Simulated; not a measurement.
Coulomb parameter of the 5f shell of the mendelevium ion Md3+ in the model configuration [Rn] 5f10 7p2, as a second difference U = [E(n + 1) + E(n - 1) - 2 E(n)] / (1)^2 with all orbitals relaxed. "Bare": the charge of the atom changes with n. "Screened": the 7p shell takes up the change at fixed total charge, which measures U(5f,5f) + U(7p,7p) - 2 U(5f,7p). Calculated with a radial shooting solver on a logarithmic mesh with Libxc functionals: scalar-relativistic Kohn-Sham, PBEsol, spin-unpolarised, spherical densities, point nucleus.

[
 {"case": "start", "configuration": "[Rn] 5f10 7p2", "E - E(n) (eV)": "0.000"},
 {"case": "bare +1", "configuration": "[Rn] 5f11 7p2", "E - E(n) (eV)": "-45.163"},
 {"case": "bare -1", "configuration": "[Rn] 5f9 7p2", "E - E(n) (eV)": "62.380"},
 {"case": "screened +1", "configuration": "[Rn] 5f11 7p1", "E - E(n) (eV)": "-28.186"},
 {"case": "screened -1", "configuration": "[Rn] 5f9 7p3", "E - E(n) (eV)": "35.305"}
]

U(bare) = 17.217 eV, U(screened by 7p) = 7.118 eV, against the Slater integral F0(5f,5f) = 25.346 eV with frozen orbitals.

Time and hardware: 5 timed runs behind this took 0.26 to 0.28 s of wall time each (median 0.27 s), on one thread of Arm Neoverse N1. The hosts were shared, so the times are rough.
